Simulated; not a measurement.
Values are calculated unless marked as measured or tabulated.
All-electron atom: Ra4+ in [Hg] 6p4. Level of theory: Dirac Kohn-Sham, LDA (Slater exchange, Perdew-Wang correlation), spin-unpolarised, spherical densities, finite nucleus; open shells are shared between the two j in proportion to 2j + 1; Fermi nuclear charge, rms radius 5.7211 fm (a radial shooting solver on a logarithmic mesh with Libxc functionals).

Spin-orbit splittings of the eigenvalues, e(l+1/2) - e(l-1/2), with zeta = 2 splitting/(2l+1) and mean radii in bohr:

| shell | occ. | splitting (eV) | zeta (eV) | <r> j=l-1/2 | <r> j=l+1/2 |
|---|---|---|---|---|---|
| 2p | 6 | 3072 | 2048 | 0.04923 | 0.05891 |
| 3p | 6 | 699.1 | 466.1 | 0.1481 | 0.1656 |
| 3d | 10 | 145.1 | 58.05 | 0.1432 | 0.1484 |
| 4p | 6 | 178.2 | 118.8 | 0.3431 | 0.3789 |
| 4d | 10 | 33.13 | 13.25 | 0.3780 | 0.3890 |
| 4f | 14 | 8.240 | 2.354 | 0.3850 | 0.3906 |
| 5p | 6 | 39.48 | 26.32 | 0.7668 | 0.8483 |
| 5d | 10 | 5.637 | 2.255 | 0.9744 | 1.005 |
| 6p | 4 | 6.816 | 4.544 | 1.801 | 1.990 |

Run time: the calculation behind this took 0.21 s of wall time on one thread (processor not recorded).
